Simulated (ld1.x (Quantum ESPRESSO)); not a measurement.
## Pseudopotential generation for Pr (Z = 59): PAW, PBE, scalar-relativistic.

```
Element                 : praseodymium (Pr)
Generator               : ld1.x (Quantum ESPRESSO) 7.5
Type                    : PAW
Functional              : PBE
Relativity              : scalar-relativistic
Frozen core             : [Xe] 4f2
Valence charge          : 3
Reference configuration : 5d2 6s1 6p0
Partial waves           : 6s (bound): rcut 3.15, rcutus 4.35 bohr; 6s channel at 0.2 Ry: rcut 3.15, rcutus 4.35 bohr; 6p (bound, empty): rcut 3.00, rcutus 4.15 bohr; 6p channel at 0.3 Ry: rcut 3.00, rcutus 4.15 bohr; 5d (bound): rcut 2.30, rcutus 2.90 bohr; 5d channel at 0.7 Ry: rcut 2.30, rcutus 2.90 bohr
Local potential         : all-electron potential smoothed inside 2.20 bohr (lloc = -2)
Core correction         : a·sin(br)/r model core inside 2.55 bohr
Augmentation charge     : PSQ, inside the norm-conserving radii
```

All-electron outer shells of the reference configuration (PBE, scalar-relativistic, ld1.x):

| shell | level (eV) | outermost node (bohr) | outermost maximum (bohr) |
| --- | --- | --- | --- |
| 5p | -22.50 | 0.79 | 1.51 |
| 4f | -4.63 | – | 0.68 |
| 6s | -3.27 | 1.79 | 3.75 |
| 5d | -2.06 | 0.90 | 2.17 |
| 6p | -1.06 | 2.14 | 5.13 |

Question: Does the generator finish with these settings?

Answer: No. ld1.x (Quantum ESPRESSO) 7.5 stopped with "run_pseudo: Errors in PS-KS equation": the pseudo-atom solver did not find the valence states with the expected number of nodes, which is the usual sign of a ghost state. Before that it printed "Warning: n=1, l=0 expected 0 nodes, found 1".

Run time: the run behind this lasted 0.75 s of wall time on one thread (processor not recorded).
